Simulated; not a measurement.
def2 core potentials replace the inner electrons of Sn.

Cartesian coordinates (Å):
```xyz
49

Sn     3.3970     0.0007    -0.2388
Sn     1.7359     2.8331     0.2094
Sn    -1.5278     2.8231    -0.2231
Sn    -3.1579    -0.0007     0.2201
Sn    -1.5262    -2.8241    -0.2201
Sn     1.7376    -2.8320     0.2126
O      2.6797     1.3383     1.3113
O     -0.0385     2.9019     1.3034
O     -2.3335     1.5741     1.3075
O     -2.3324    -1.5738     1.3092
O     -0.0368    -2.9006     1.3066
O      2.6804    -1.3355     1.3128
Sn     2.0771     0.0022     2.8875
Sn    -0.8778     1.7079     2.8889
Sn    -0.8768    -1.7051     2.8907
O      0.1060     0.0013     2.0741
O      1.0337     1.6085     3.8809
O     -1.7652     0.0016     3.8637
O      1.0345    -1.6032     3.8831
O      2.5351     1.5906    -1.3296
O      0.2438     2.8977    -1.3202
O     -2.4823     1.3241    -1.3121
O     -2.4815    -1.3267    -1.3106
O      0.2456    -2.8990    -1.3168
O      2.5363    -1.5910    -1.3279
Sn     1.0785     1.7073    -2.9112
Sn    -1.8748    -0.0022    -2.8959
Sn     1.0796    -1.7101    -2.9093
O      0.0994    -0.0013    -2.0917
O     -0.8419     1.6112    -3.8862
O     -0.8418    -1.6175    -3.8828
O      1.9597    -0.0016    -3.8887
H      2.5771     4.3150     0.3454
H     -2.3779     4.2986    -0.3656
H     -4.8605    -0.0013     0.3634
H     -2.3757    -4.3002    -0.3607
H      2.5795    -4.3134     0.3505
H      3.5016     0.0031     3.8455
H     -1.5891     2.9420     3.8463
H     -1.5873    -2.9387     3.8494
H      1.3995     2.2429     4.5270
H     -2.4408     0.0017     4.5687
H      1.4021    -2.2393     4.5265
H      1.7778     2.9387    -3.8820
H     -3.3013    -0.0030    -3.8501
H      1.7796    -2.9419    -3.8791
H     -1.2025     2.2293    -4.5507
H     -1.1986    -2.2307    -4.5539
H      2.6521    -0.0017    -4.5773
```
Charge +2, spin multiplicity 2.

### Question
What highest occupied spin orbital and total energy does CAM-B3LYP-D3(BJ)/def2-SVP // PBE-D3(BJ)/def2-SVP run with an electronic-structure code give?

### Answer

The highest occupied spin orbital is -13.66 eV and the total energy comes out as -4084.8887 Ha.
